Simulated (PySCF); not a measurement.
**Radial density of U⁸⁵⁺ (uranium, charge +85)**

UHF, [He] 2s2 2p3, high-spin 4S determinant. Computed with PySCF 2.14 in an uncontracted even-tempered set (18 s from 75 bohr⁻², ratio 2.2; 13 p from 97 bohr⁻², ratio 2.2; 5 d from 360 bohr⁻², ratio 2.4; 5 f from 530 bohr⁻², ratio 2.4; 4 g from 800 bohr⁻², ratio 2.4), with scalar relativity by spin-free X2C-1e.

| r (bohr) | 4πr²ρ (e/bohr) | 4πr²(ρα − ρβ) |
| --- | --- | --- |
| 0.0116 | 112.7 | 9.7166 |
| 0.0196 | 75.55 | 28.2263 |
| 0.0330 | 85.71 | 52.2739 |
| 0.0554 | 79.46 | 43.9457 |
| 0.0932 | 17.59 | 9.5459 |
| 0.157 | 0.3465 | 0.2076 |
| 0.264 | 0.0001484 | 0.0001 |

Densities and radii are taken from the X2C orbitals without a picture-change correction, which distorts them close to the nucleus.

Spin-orbit coupling, which splits the p, d and f shells strongly at this Z, is absent. Spin-orbit coupling is strong in this species (close to jj coupling), so the high-spin LS determinant is a model state, not a physical level.
